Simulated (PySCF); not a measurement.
ammonium with 1 NH3 (H7N2), SMILES N.[NH4+] (of its parts, which are bonded in the computed structure), charge +1, multiplicity 1.

The structure is a stationary point at PBE-D3(BJ)/def2-TZVP.

Method: PBE-D3(BJ)/def2-TZVP (PySCF 2.14.0).

No scaling factor is applied to the harmonic values.

Modes within 1.5 cm⁻¹ of each other (mostly degenerate sets) share a row, with their intensities summed.

Computed harmonic wavenumbers and intensities:
```csv
mode,ν (cm⁻¹),IR (km/mol),moving atoms (share of kinetic energy)
1,43,0.0,H 100 %
2,253,3139.1,H 100 %
3–4,411,82.3,H 98 %
5,540,0.0,"N 81 %, H 19 %"
6–7,631,0.0,"H 84 %, N 16 %"
8,1296,0.0,"H 83 %, N 17 %"
9,1326,1013.7,"H 82 %, N 18 %"
10–11,1547,264.6,"H 90 %, N 10 %"
12–13,1611,0.0,H 95 %
14–15,1703,0.1,H 100 %
16,3360,44.4,H 98 %
17,3364,0.0,H 98 %
18–21,3464,256.3,"H 92 %, N 8 %"
```
